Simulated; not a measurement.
A set of 12 reactions (ligand exchange), with CCSD(T)/CBS values in kJ/mol:

```json
{"reaction": "`OC[O][Zn][Br]` + `CNC` → `C[N](C)[Zn][Br]` + `OCO`", "ΔE": "51.0"}
{"reaction": "`FB(F)S` + CH₃NH₂ → `CNB(F)F` + H₂S", "ΔE": "-61.9"}
{"reaction": "`[SiH3]C1CCC1` + `[NH2][Al]([NH2])[F]` → `[NH2][Al]([F])[NH][SiH3]` + `C1CCC1`", "ΔE": "-63.5"}
{"reaction": "`N[Si](O)(F)Cl` + HBr → `N[Si](F)(Cl)Br` + H₂O", "ΔE": "19.8"}
{"reaction": "`[F][Zn][BH][SiH3]` + CH₃NH₂ → `CNB[SiH3]` + `[F][ZnH]`", "ΔE": "-163.8"}
{"reaction": "`B[SiH2]COC` + `CCO` → `B[SiH2]OCC` + `COC`", "ΔE": "-102.6"}
{"reaction": "`OB(O)[SiH3]` + `N[SiH2][SiH2]Cl` → `[SiH3]N[SiH2][SiH2]Cl` + `OBO`", "ΔE": "-90.6"}
{"reaction": "`[NH2][In]([NH2])[OH]` + NH₃ → `[NH2][In]([NH2])[NH2]` + H₂O", "ΔE": "21.2"}
{"reaction": "`[NH2][SnH2][OH]` + `NC=O` → `O=C[NH][SnH2][OH]` + NH₃", "ΔE": "-42.7"}
{"reaction": "`B[CH]([AlH2])BN` + `N[SiH2][GeH3]` → `[AlH2][NH][SiH2][GeH3]` + `BCBN`", "ΔE": "-54.8"}
{"reaction": "`S[SiH](Cl)CCl` + CH₃OH → `CO[SiH](S)Cl` + `CCl`", "ΔE": "-106.4"}
{"reaction": "`C[CH2][Sn][NH2]` + CH₃SH → `C[S][Sn][NH2]` + `CC`", "ΔE": "-131.5"}
```

Computed with an electronic-structure code on PBE0-D4/def2-TZVP structures; ΔE is electronic, products minus reactants. CBS: MP2 limit from def2 TZ/QZ plus the TZ coupled-cluster correction, frozen cores. This one scheme is used for every species. DFT in def2-TZVPP. B3LYP here is the variant with VWN-RPA as its local correlation; programs differ in this. Elements past krypton have def2 core potentials. For Br, Ge, In, Sn outer-core shells are correlated without core-valence functions, which leaves a few kJ/mol of doubt a bond. Scalar relativity is left out up to krypton. Each species was taken in one conformer, which may not be the lowest. Close contacts that the SMILES don't draw, and that count in the energies: Zn···O 2.23 Å in `OC[O][Zn][Br]`.

Give the mean, mean absolute and largest difference (level minus CCSD(T)/CBS, kJ/mol) for: PBE-D4, B3LYP-D4, ωB97X-V, B2PLYP, PBE, r2SCAN, PBE0, HF/def2-TZVPP, CCSD/def2-TZVPP, CCSD(T)/def2-TZVPP, HF/def2-QZVPP, SCS-MP2/def2-QZVPP, HF/CBS(def2), MP2/CBS(def2). (Estimate.)

The program gave:
| level | mean | mean absolute | largest |
| --- | --- | --- | --- |
| PBE-D4 | 4.9 | 8.9 | 17.7 |
| B3LYP-D4 | -1.3 | 4.3 | -7.1 |
| ωB97X-V | 1.1 | 2.1 | 4.9 |
| B2PLYP | -0.9 | 5.2 | 8.4 |
| PBE | 6.1 | 9.0 | 23.4 |
| r2SCAN | 1.9 | 4.8 | 10.3 |
| PBE0 | 3.9 | 5.7 | 15.1 |
| HF/def2-TZVPP | -4.6 | 12.8 | -31.5 |
| CCSD/def2-TZVPP | -0.3 | 3.8 | 10.5 |
| CCSD(T)/def2-TZVPP | 0.1 | 2.6 | 8.4 |
| HF/def2-QZVPP | -4.8 | 13.5 | -31.8 |
| SCS-MP2/def2-QZVPP | -2.4 | 3.8 | -7.9 |
| HF/CBS(def2) | -4.8 | 13.5 | -31.9 |
| MP2/CBS(def2) | -2.4 | 3.2 | -8.2 |

The largest T1 diagnostic in the set is 0.018, for `[F][ZnH]` (customary mark 0.02).

CCSD(T)/CBS is a level of theory with its own doubt, and the functionals carry their triple-zeta basis error, so these figures describe this set and don't rank the functionals.

Wall-clock times of runs on species here (2 to 15 atoms): PBE-D4/def2-TZVPP single point (45 runs), 0.2 to 10 s each on 2 to 4 threads, plus one NVIDIA H100 GPU for one of the runs; wB97X-V/def2-TZVPP single point (45 runs), 0.45 to 25 s each on 2 to 4 threads, plus one NVIDIA H100 GPU for one of the runs; MP2/def2-QZVPP single point (28 runs), 4.9 to 62 s each on 2 to 4 threads, plus one NVIDIA H100 GPU for one of the runs; PBE0-D4/def2-TZVP vibrational analysis (39 runs), 0.8 s to 7.2 min each on 2 to 4 threads, plus one NVIDIA H100 GPU for 2 of the runs. They ran on various AMD EPYC, Arm Neoverse and Intel Xeon processors (where recorded). Some hosts and some GPUs were shared, so the times are rough. The program was a development build.
